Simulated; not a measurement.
Reactions of C2H5ClF2Si (`FC([SiH3])C(F)Cl`).

Isolated molecules relaxed with PBE0-D4/def2-TZVP; ΔE leaves out vibrations. CCSD(T)/CBS is the MP2 limit (def2-TZVPP, def2-QZVPP) plus CCSD(T) − MP2 in def2-TZVPP, frozen cores. This one scheme is used for every species. DFT in def2-TZVPP. B3LYP here is the variant with VWN-RPA as its local correlation; programs differ in this. Elements past krypton have def2 core potentials. For Br, In, Te outer-core shells are correlated without core-valence functions, which leaves a few kJ/mol of doubt a bond. Scalar relativity is left out up to krypton. One conformer a species, not always the lowest.

```csv
reaction,PBE-D4 (kcal/mol),HF/CBS(def2) (kcal/mol),ωB97X-V (kcal/mol),B3LYP-D4 (kcal/mol)
`F[C@@H]([SiH3])[C@@H](F)Cl` + `O=C[TeH]` → `O=C[Te][SiH3]` + `FCC(F)Cl`,-21.2,-21.3,-19.6,-20.1
`F[C@@H]([SiH3])[C@@H](F)Cl` + `[NH2][In]([OH])[SH]` → `[NH2][In]([SH])[O][SiH3]` + `FCC(F)Cl`,-27.7,-39.7,-31.7,-31.8
`F[C@@H]([SiH3])[C@@H](F)Cl` → `FCC(F)Cl` + `[SiH2]`,51.0,43.0,52.3,48.8
`F[C@@H]([SiH3])[C@@H](F)Cl` + `FC(F)Br` → `FC(Cl)C(F)(F)Br` + `FC[SiH3]`,3.8,4.6,3.2,3.9
`F[C@@H]([SiH3])[C@@H](F)Cl` + `CN[SiH2]O` → `CN([SiH3])[SiH2]O` + `FCC(F)Cl`,-16.7,-21.5,-18.4,-18.7
`F[C@@H]([SiH3])[C@@H](F)Cl` → `FC([SiH3])Cl` + `[CH]F`,93.0,77.9,91.3,88.9
`F[C@@H]([SiH3])[C@@H](F)Cl` + `OB(O)[TeH]` → `OB(O)[Te][SiH3]` + `FCC(F)Cl`,-22.9,-23.2,-21.8,-22.1
`F[C@@H]([SiH3])[C@@H](F)Cl` + H₂ → `FCC(F)Cl` + SiH₄,-10.5,-19.5,-12.1,-11.8
`F[C@@H]([SiH3])[C@@H](F)Cl` + H₂ → `FC([SiH3])CCl` + H–F,-21.2,-25.2,-21.3,-22.0
`F[C@@H]([SiH3])[C@@H](F)Cl` + `SS` → `FC([SiH3])SS` + `FCCl`,-2.7,2.6,0.2,-1.5
```

Give the CCSD(T)/CBS values in the same order. (Best estimate.)

Computed: -21.5, -32.6, 49.5, 3.0, -19.4, 89.5, -23.1, -11.7, -25.0, -0.4 kcal/mol.

Largest T1 diagnostic: 0.018, for `[CH]F`.

Wall times of runs on species here (2 to 14 atoms): PBE-D4/def2-TZVPP single point (23 runs), 0.1 to 10 s each on 2 to 4 threads, plus one NVIDIA H100 GPU for one of the runs; PBE0-D4/def2-TZVP vibrational analysis (17 runs), 0.15 s to 2.5 min each on 2 to 4 threads, plus one NVIDIA H100 GPU for one of the runs. They ran on various AMD EPYC and Arm Neoverse processors (where recorded). Some hosts and some GPUs were shared with other jobs. The program was a development build.
